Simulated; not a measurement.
Consider the homolysis of the C–Sn bond: `[CH3][Sn]([NH2])([NH2])[NH2]` → `[CH3]`• + `[NH2][Sn]([NH2])[NH2]`•.

Program: an electronic-structure code. Geometries: PBE0-D4/def2-TZVP. ΔE: electronic, gas phase. CBS: MP2 limit from def2 TZ/QZ plus the TZ coupled-cluster correction, frozen cores. This one scheme is used for every species. DFT in def2-TZVPP. B3LYP here is the variant with VWN-RPA as its local correlation; programs differ in this. Open shells (•) are unrestricted, without spin–orbit coupling. def2 core potentials past Kr. For Sn outer-core shells are correlated without core-valence functions, which leaves a few kJ/mol of doubt a bond. Each species was taken in one conformer, which may not be the lowest.

`[CH3][Sn]([NH2])([NH2])[NH2]`:

```xyz
14

C     0.808    1.749   -0.502
Sn   -0.048   -0.137    0.004
N     0.022   -1.678   -1.296
N     1.016   -0.899    1.555
N    -2.052    0.124    0.180
H     0.646    2.466    0.305
H     1.880    1.635   -0.663
H     0.344    2.132   -1.411
H     0.955   -1.997   -1.517
H    -0.476   -1.518   -2.161
H     0.652   -1.775    1.907
H     1.138   -0.273    2.341
H    -2.336    0.881    0.787
H    -2.547   -0.710    0.470
```

`[CH3]`•:

```xyz
4

C     0.000    0.000    0.000
H    -0.270    0.705   -0.773
H     0.001    0.308    1.035
H     0.269   -1.013   -0.262
```

`[NH2][Sn]([NH2])[NH2]`•:

```xyz
10

N     1.213    1.325    0.422
Sn    0.441   -0.559    0.207
N    -0.152   -0.560   -1.752
N    -1.345   -0.407    1.197
H     2.223    1.374    0.476
H     0.834    1.793    1.238
H     0.371    0.115   -2.301
H    -0.092   -1.455   -2.221
H    -2.114   -0.757    0.636
H    -1.380   -0.870    2.097
```

Q: What is ΔE at CCSD(T)/CBS? (Best estimate.)

A: the program gave: +302.5 kJ/mol.

Q: What do these levels give: PBE-D4, PBE0-D4, B3LYP-D4, ωB97X-V, r2SCAN, PBE0, B3LYP, MP2/def2-TZVPP, CCSD(T)/def2-TZVPP, HF/def2-QZVPP, MP2/def2-QZVPP, CCSD/CBS(def2)? (Estimate.)

A: The calculation gave: PBE-D4 262.5, PBE0-D4 275.9, B3LYP-D4 258.1, ωB97X-V 298.8, r2SCAN 247.1, PBE0 269.2, B3LYP 246.5, MP2/def2-TZVPP 311.8, CCSD(T)/def2-TZVPP 294.4, HF/def2-QZVPP 197.9, MP2/def2-QZVPP 316.0, CCSD/CBS(def2) 296.0 kJ/mol.

Largest T1 diagnostic among the species: 0.018.

In def2-TZVPP, CCSD(T) changes the Hartree–Fock value by +95.3 kJ/mol (the triples alone add +6.5 kJ/mol) and MP2 changes it by +112.7 kJ/mol; breaking electron pairs costs correlation energy, which Hartree–Fock lacks. The D4 term adds +11.6 kJ/mol with B3LYP and +6.7 kJ/mol with PBE0; it sums over pairs of atoms, weighted by their polarisabilities, and B3LYP, whose exchange is more repulsive, gets the larger term. From PBE to PBE0 (25 % exact exchange), in def2-TZVPP and without D4, ΔE moves by +14.1 kJ/mol.

Wall-clock times of runs on species here (4 to 14 atoms): PBE-D4/def2-TZVPP single point (3 runs), 0.45 to 5.5 s each on 2 to 4 threads; B3LYP-D4/def2-TZVPP single point (3 runs), 0.45 to 9.5 s each on 2 to 4 threads; wB97X-V/def2-TZVPP single point (3 runs), 1.1 to 20 s each on 2 to 4 threads; CCSD(T)/def2-QZVPP single point, 8.5 s on 2 threads; MP2/def2-QZVPP single point (2 runs), 4.4 to 28 s each on 2 to 4 threads, plus one NVIDIA H100 GPU for one of the runs; PBE0-D4/def2-TZVP vibrational analysis (2 runs), 3.1 s to 5.1 min each on 2 to 4 threads. They ran on AMD EPYC 7R13 or Intel Xeon Platinum 8488C (where recorded). Some hosts and some GPUs were shared with other jobs. The program was a development build.
